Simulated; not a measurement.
The same path of CH$_{2}$O$_{3}$Si (7 atoms, charge 0, multiplicity 1) was run twice with different band settings. The coordinate that changes most is the dihedral Si2–C3–O5–H7.

Theory: RKS B3LYP-D4/cc-pVDZ.

Relaxed end points:

```xyz
7
Properties=species:S:1:pos:R:3
O -1.435 -1.409 0.753
Si -0.210 -1.689 -0.358
C 0.360 0.260 -0.218
O -0.241 1.022 0.523
O 1.406 0.664 -0.963
H -1.423 -0.465 1.040
H 1.543 1.617 -0.777
```

```xyz
7
Properties=species:S:1:pos:R:3
O -1.333 -1.451 0.654
Si -0.054 -1.476 -0.420
C 0.273 0.518 -0.064
O -0.464 1.076 0.726
O 1.257 1.230 -0.662
H -1.427 -0.536 1.023
H 1.748 0.640 -1.257
```

Common settings: movable images 5; climbing image yes; spring 5.0 eV/Å²; optimiser quadratic models (default); start path IDPP; iteration limit 60; end points relaxed.

| run | force threshold |
| --- | --- |
| 1 | 0.03 eV/Å |
| 2 | 0.5 eV/Å |

Q: What does each run give, and how far can it be trusted?

A: Run 1: converged after 9 iterations, highest image 0.644 eV above the first end. A vibrational analysis at the climbing image gives one clearly imaginary mode, 653i cm⁻¹: a first-order saddle point.
Run 2: converged after 4 iterations, highest image 0.664 eV above the first end. The threshold of 0.5 eV/Å is loose, so the images may lie well off the minimum-energy path. The order of the stationary point at the top wasn't checked.

Wall-clock times: B3LYP-D4/cc-pVDZ vibrational analysis, 2.1 min; B3LYP-D4/cc-pVDZ relaxation (2 runs, 7 atoms), 2 to 2.2 min each; B3LYP-D4/cc-pVDZ path search (2 runs, 7 atoms), 1.7 to 3.4 min each. They ran on one thread of Intel Xeon at 2.7 GHz. The times give a sense of scale, and aren't a controlled comparison. The hosts were shared with other jobs. The program was a development build.
